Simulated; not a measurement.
Computed with an electronic-structure code on PBE0-D4/def2-TZVP structures; ΔE is electronic, products minus reactants. CCSD(T)/CBS adds triple-zeta CCSD(T) − MP2 to the extrapolated MP2 energy (def2 sets, frozen cores). DFT in def2-TZVPP. Elements past krypton have def2 core potentials. For I, In, Se outer-core shells are correlated without core-valence functions, which leaves a few kJ/mol of doubt a bond. Scalar relativity is left out up to krypton. One conformer a species, not always the lowest.

Reaction (redistribution): `[CH3][In]([F])[I]` + `OC[SeH]` → `[F][InH][I]` + `CC(O)[SeH]`

`[CH3][In]([F])[I]`:

Cartesian coordinates in Å:
```
C 0.597 -0.209 0.952
In -0.449 0.178 -0.861
F 0.569 0.293 -2.522
I -3.020 0.558 -1.335
H 0.432 0.618 1.641
H 0.214 -1.128 1.395
H 1.658 -0.310 0.730
```

`OC[SeH]`:

Cartesian coordinates in Å:
```
O -0.232 0.850 -1.115
C -0.192 -0.332 -0.388
Se -0.583 -0.144 1.535
H 0.393 1.473 -0.733
H 0.767 -0.853 -0.459
H -0.977 -0.977 -0.778
H 0.824 -0.016 1.938
```

`[F][InH][I]`:

```xyz
4

F    -0.561    1.709    0.645
In    0.075   -0.080    0.222
I    -0.213   -0.591   -2.342
H     0.700   -1.038    1.475
```

`CC(O)[SeH]`:

Cartesian coordinates in Å:
```
C -0.064 -0.999 -0.092
C 0.250 0.460 -0.327
O 1.036 1.009 0.701
Se -1.361 1.554 -0.519
H -0.669 -1.407 -0.902
H 0.865 -1.579 -0.036
H -0.603 -1.128 0.849
H 0.737 0.590 -1.303
H 1.760 0.398 0.878
H -1.950 1.102 0.749
```

Question: Is it downhill or uphill in electronic energy at CCSD(T)/CBS, and by how much? (An estimate is asked.)

Answer: Computed: Uphill: ΔE = +32.6 kJ/mol.

Question: What do these levels give: r2SCAN-D4, SCS-MP2/def2-TZVPP, HF/def2-QZVPP, MP2/def2-QZVPP, SCS-MP2/def2-QZVPP, MP2/CBS(def2)? (An estimate is asked.)

Answer: The calculation gave: r2SCAN-D4 32.7, SCS-MP2/def2-TZVPP 34.0, HF/def2-QZVPP 26.2, MP2/def2-QZVPP 36.7, SCS-MP2/def2-QZVPP 34.3, MP2/CBS(def2) 37.1 kJ/mol.

Largest T1 diagnostic among the species: 0.014.

From PBE to PBE0 (25 % exact exchange), in def2-TZVPP and without D4, ΔE moves by −4.3 kJ/mol. The D4 term adds −4.0 kJ/mol with B3LYP and −2.0 kJ/mol with PBE0; it sums over pairs of atoms, weighted by their polarisabilities, and B3LYP, whose exchange is more repulsive, gets the larger term. In def2-TZVPP, CCSD(T) changes the Hartree–Fock value by +5.5 kJ/mol (the triples alone add +1.0 kJ/mol) and MP2 changes it by +10.0 kJ/mol.

B3LYP here is the variant with VWN-RPA as its local correlation; programs differ in this.

Wall times of runs on species here (4 to 10 atoms): PBE0-D4/def2-TZVPP single point (4 runs), 2.1 to 2.9 s each; r2SCAN-D4/def2-TZVPP single point (4 runs), 3.6 to 4.5 s each; MP2/def2-QZVPP single point (4 runs), 8 to 16 s each; PBE0-D4/def2-TZVP relaxation (4 runs), 16 to 29 s each; PBE0-D4/def2-TZVP vibrational analysis (3 runs), 37 s to 1.7 min each; CCSD(T)/def2-TZVPP single point (4 runs), 20 s to 2.8 min each. They ran on 2 to 4 threads of Arm Neoverse V2 (where recorded). Some hosts were shared, and the program was a development build.
